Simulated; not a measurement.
Results of a calculation; reference values are marked as such.
Exchange energies: the exact (Fock) value of the Kohn-Sham orbitals and density-functional approximations, as 100 (|E| - |E exact|)/|E exact|, negative where the magnitude is too small. Species: At2+ [Hg] 6p3; Pb2+ [Hg]. Level of theory: non-relativistic Kohn-Sham, LDA (Slater exchange, Perdew-Wang correlation), spin-polarised, spherical densities, point nucleus (a radial shooting solver on a logarithmic mesh with Libxc functionals). Every spin shell is full or empty, so the densities are truly spherical. Functionals are evaluated on that one density, not self-consistently.

| functional | At2+ | Pb2+ |
|---|---|---|
| exact (hartree) | -379.676 | -358.542 |
| LDA | -3.73 | -3.75 |
| B88 | +0.04 | +0.07 |
| PBE | -0.37 | -0.34 |
| revPBE | -0.29 | -0.25 |
| OPTX | +1.94 | +1.93 |
| EV93 | -0.56 | -0.51 |
| APBE | +0.21 | +0.24 |
| TPSS | -0.47 | -0.43 |
| revTPSS | -0.92 | -0.90 |
| r2SCAN | -0.21 | -0.18 |
| MS2 | -0.69 | -0.67 |
| TASK | -1.79 | -1.79 |

Two timed runs behind this needed 0.28 s of wall time each, on one thread (processor not recorded).
